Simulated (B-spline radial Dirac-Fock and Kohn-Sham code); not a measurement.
## Magnetic form factor of the 3d shell of Bk⁷³⁺

System: berkelium as Bk⁷³⁺, 1s2 2s2 2p6 3s2 3p6 3d6.

Method: Dirac-Fock densities. Computed with a radial atomic solver. ⟨j_K⟩ is the integral of the 3d radial density with the spherical Bessel function j_K(4πsr), s = sin θ/λ.

```csv
s (Å⁻¹),⟨j0⟩,⟨j2⟩,⟨j4⟩
0,1.0000,0.0000,0.0000
0.05,0.9997,0.0001,0.0000
0.1,0.9987,0.0005,0.0000
0.15,0.9971,0.0011,0.0000
0.2,0.9949,0.0020,0.0000
0.25,0.9921,0.0032,0.0000
0.3,0.9886,0.0046,0.0000
0.35,0.9845,0.0062,0.0000
0.4,0.9798,0.0080,0.0000
0.45,0.9745,0.0101,0.0000
0.5,0.9686,0.0125,0.0001
0.6,0.9551,0.0178,0.0001
0.7,0.9395,0.0239,0.0002
0.8,0.9217,0.0308,0.0004
0.9,0.9019,0.0384,0.0006
1,0.8803,0.0466,0.0010
1.1,0.8571,0.0553,0.0014
1.2,0.8323,0.0644,0.0019
1.4,0.7789,0.0837,0.0034
1.6,0.7215,0.1037,0.0055
```

Radial moments of the shell: ⟨r²⟩ = 0.01730, ⟨r⁴⟩ = 0.0005019, ⟨r⁶⟩ = 2.196e-05 in powers of bohr.
